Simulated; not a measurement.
Reactions of Cl2H3OScSi (`[SiH3][O][Sc]([Cl])[Cl]`).

Computed with an electronic-structure code on PBE0-D4/def2-TZVP structures; ΔE is electronic, products minus reactants. CCSD(T)/CBS adds triple-zeta CCSD(T) − MP2 to the extrapolated MP2 energy (def2 sets, frozen cores). This one scheme is used for every species. DFT in def2-TZVPP. For Sc outer-core shells are correlated without core-valence functions, which leaves a few kJ/mol of doubt a bond. Scalar relativity is left out up to krypton. Each species was taken in one conformer, which may not be the lowest.

```tsv
reaction	MP2/CBS(def2) (kJ/mol)	PBE0-D4 (kJ/mol)
`[SiH3][O][Sc]([Cl])[Cl]` + CH₄ → `[CH3][Sc]([Cl])[Cl]` + `O[SiH3]`	231	221
`[SiH3][O][Sc]([Cl])[Cl]` → `[OH][Sc]([Cl])[Cl]` + `[SiH2]`	367	346
`[SiH3][O][Sc]([Cl])[Cl]` + `CO[Si](F)(Cl)Cl` → `C[O][Sc]([Cl])[O][SiH3]` + `F[Si](Cl)(Cl)Cl`	49	51
`[SiH3][O][Sc]([Cl])[Cl]` + `O[SiH3]` → `[SiH3][O][Sc]([Cl])[O][SiH3]` + HCl	13	20
`[SiH3][O][Sc]([Cl])[Cl]` + CH₃OH → `C[O][Sc]([Cl])[Cl]` + `O[SiH3]`	11	10
`[SiH3][O][Sc]([Cl])[Cl]` + `FC1=CB1` → `FC1=CB1[SiH3]` + `[OH][Sc]([Cl])[Cl]`	116	95
`[SiH3][O][Sc]([Cl])[Cl]` + `CB(Cl)O[SiH3]` → `[SiH3][O][Sc]([Cl])[O][SiH3]` + `CB(Cl)Cl`	63	70
`[SiH3][O][Sc]([Cl])[Cl]` + H–F → `[F][Sc]([Cl])[O][SiH3]` + HCl	1	-7
`[SiH3][O][Sc]([Cl])[Cl]` + `CS[SiH](N)O` → `N[SiH](O)S[SiH3]` + `C[O][Sc]([Cl])[Cl]`	79	63
`[SiH3][O][Sc]([Cl])[Cl]` + `CO[SiH](O)O` → `CO[SiH](O)O[SiH3]` + `[OH][Sc]([Cl])[Cl]`	6	4
```

**Question.** Give the CCSD(T)/CBS values in the same order. (Estimate.)

**Answer.** Computed: 227, 346, 53, 12, 13, 111, 66, -3, 77, 7 kJ/mol.

Largest T1 diagnostic: 0.015, for `[F][Sc]([Cl])[O][SiH3]`.

Wall-clock times of runs on species here (2 to 14 atoms): PBE0-D4/def2-TZVPP single point (23 runs), 0.15 to 26 s each on 2 to 4 threads, plus one NVIDIA H100 GPU for 3 of the runs; PBE0-D4/def2-TZVP vibrational analysis (21 runs), 0.9 s to 4.3 min each on 2 to 4 threads, plus one NVIDIA H100 GPU for 3 of the runs. They ran on various AMD EPYC, Arm Neoverse and Intel Xeon processors (where recorded). Some hosts and some GPUs were shared, so the times are rough. The program was a development build.
